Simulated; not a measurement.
Values are calculated unless marked as measured or tabulated.
Neutral einsteinium inside a hard spherical wall (all orbitals vanish at R), configuration held at [Rn] 5f11 7s2 and not refilled when levels cross. Code: a radial shooting solver on a logarithmic mesh with Libxc functionals. Model: scalar-relativistic Kohn-Sham, PBE, spin-unpolarised, spherical densities, finite nucleus; Fermi nuclear charge, rms radius 5.85 fm (estimated from 0.836 A^(1/3) + 0.57 fm). Eigenvalues in eV, with the zero of energy where the potential of the charges vanishes at infinity; a dash marks a level that is unbound or too diffuse for the functional's potential to be trusted. A positive occupied level is held by the wall or, in an anion where self-interaction has pushed it up, behind a barrier. The pressure on the wall is -dE/dV.

R (bohr)  E (hartree)  kinetic (hartree)    e(6s)    e(6p)   e(5f)   e(7s)  e(7p, empty)  e(6d, empty)  pressure (GPa)
free      -33794.5217          41066.563  -57.925  -24.555  -4.562  -3.999        -0.858        -0.638               0
20        -33794.5217          41066.563  -57.925  -24.555  -4.562  -3.999        -0.856        -0.637        < 0.0001
12        -33794.5215          41066.566  -57.903  -24.533  -4.540  -3.981        -0.716        -0.589         0.00390
8         -33794.5088          41066.665  -57.404  -24.041  -4.049  -3.519         0.539         0.010           0.456
7         -33794.4878          41066.794  -56.908  -23.558  -3.561  -2.962         1.730         0.589            1.57
6         -33794.4313          41067.087  -56.011  -22.700  -2.674  -1.742         4.123         1.685            5.83
5         -33794.2692          41067.836  -54.337  -21.140  -0.991   1.154         9.357         3.886            25.4
2.5       -33785.8556          41102.819  -26.062    9.297  30.706  83.542        121.85        49.598            6340
1.5       -33702.8986          41392.367   124.90   203.03  158.86  530.19        635.43        301.35          278000

Cost: 9 timed runs behind this took 0.14 to 0.18 s of wall time each (median 0.16 s), on one thread (processor not recorded).
